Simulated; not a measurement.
All-electron atom: the californium ion Cf67+ in [Ar] 3d10 4s2 4p1 (the NIST ground configuration).

Method: Dirac Kohn-Sham, LB94 model potential, spin-unpolarised, spherical densities, finite nucleus; open shells fill j = l - 1/2 first; Fermi nuclear charge, rms radius 5.84 fm (estimated from 0.836 A^(1/3) + 0.57 fm); computed with a radial shooting solver on a logarithmic mesh with Libxc functionals.

Energy parts (hartree):
| part | energy |
|---|---|
| kinetic | 37876.3008 |
| electron-nucleus | -70933.5457 |
| Hartree | 4400.8060 |
(The LB94 potential has no energy functional, so no total or exchange-correlation energy is given.)

Orbitals (lengths in bohr, moments of r in powers of bohr; r(max) is where P^2 peaks):
| orbital | occ. | eigenvalue (hartree) | r(max) | <r> |
|---|---|---|---|---|
| 1s1/2 | 2 | -5142.704 | 0.007206 | 0.01239 |
| 2s1/2 | 2 | -1113.956 | 0.04388 | 0.05098 |
| 2p1/2 | 2 | -1084.782 | 0.03063 | 0.04081 |
| 2p3/2 | 4 | -888.9789 | 0.04038 | 0.05184 |
| 3s1/2 | 2 | -397.8198 | 0.1234 | 0.1313 |
| 3p1/2 | 2 | -384.5312 | 0.1135 | 0.1225 |
| 3p3/2 | 4 | -336.8977 | 0.1320 | 0.1410 |
| 3d3/2 | 4 | -316.4023 | 0.1006 | 0.1207 |
| 3d5/2 | 6 | -306.9140 | 0.1054 | 0.1261 |
| 4s1/2 | 2 | -197.7462 | 0.2586 | 0.2593 |
| 4p1/2 | 1 | -191.9012 | 0.2520 | 0.2532 |
| 4p3/2 | 0 | -174.9067 | 0.2803 | 0.2792 |

The highest occupied level is 4p1/2 at -5221.9 eV. Summed over all electrons, <r^2> = 0.5950 bohr^2, which gives a Langevin (diamagnetic) susceptibility term of -0.471 x 10^-6 cm^3/mol. For comparison, the ionisation energy in NIST's Atomic Spectra Database is 5190 eV (theoretical). In exact Kohn-Sham theory the highest level is minus the ionisation energy, but local and semilocal functionals leave it too shallow, through self-interaction and a potential that decays too fast; potentials with the right tail come closer.

Beside tabulated values, note that spin-unpolarised runs miss the spin-polarisation part of the exchange energy of open shells.

The calculation behind this took 0.11 s on one thread (processor not recorded).
